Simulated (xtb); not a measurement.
Input for xtb:
```
$ xtb mol.xyz --gfn 1 --chrg -1 --opt --json

# file mol.xyz
4

C     -0.03562621    -0.13962238    -1.20408534
C      0.01110861    -0.11624408     0.02599351
H      0.02838795    -0.67351810    -2.09711287
O      0.02779589     0.23348084     1.23686645
```

What total energy at the end of the optimisation does GFN1-xTB in xtb give?

-9.626672 Ha

Give the HOMO-LUMO gap at the level GFN1-xTB.

6.92 eV
